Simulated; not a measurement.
Lu4+, 67 electrons, occupied as [Kr] 4d10 4f13 5s2 5p4 6s2 (not the ground configuration). Method: scalar-relativistic Kohn-Sham, LDA (Slater exchange, Perdew-Wang correlation), spin-unpolarised, spherical densities, point nucleus; computed with a radial shooting solver on a logarithmic mesh with Libxc functionals.

Local quantities along the radius. ELF = 1/(1 + alpha^2) is the electron localisation function; alpha = (tau - tau_W)/tau_unif compares the Pauli kinetic energy density with that of the uniform gas. tau is taken from the large components.

r (bohr)	ELF	alpha
0.001109	0.999	0.02382
0.001502	0.999	0.02551
0.00202	0.999	0.02831
0.002738	0.999	0.03309
0.003681	0.998	0.04090
0.004949	0.997	0.05452
0.006707	0.994	0.08091
0.009017	0.982	0.1341
0.01222	0.937	0.2595
0.01643	0.766	0.5534
0.02227	0.439	1.131
0.02994	0.335	1.408
0.04057	0.543	0.9175
0.05455	0.735	0.6006
0.07393	0.644	0.7432
0.0994	0.360	1.332
0.1347	0.500	0.9997
0.1811	0.728	0.6110
0.2435	0.477	1.047
0.33	0.303	1.515
0.4437	0.682	0.6829
0.6013	0.627	0.7708
0.8085	0.373	1.296
1.096	0.410	1.199
1.473	0.324	1.444
1.996	0.137	2.514
2.684	0.623	0.7773
3.638	0.971	0.1717
4.891	0.995	0.07335
6.628	0.996	0.06377

On this mesh the ELF has minima near r = 0.030, 0.099, 0.28, 0.94, 2.0 bohr, which separate the shells, and maxima near 0.055 (0.73), 0.18 (0.73), 0.52 (0.71), 1.3 (0.42).

Run time: the calculation behind this took 0.21 s (wall time) on one thread (processor not recorded).
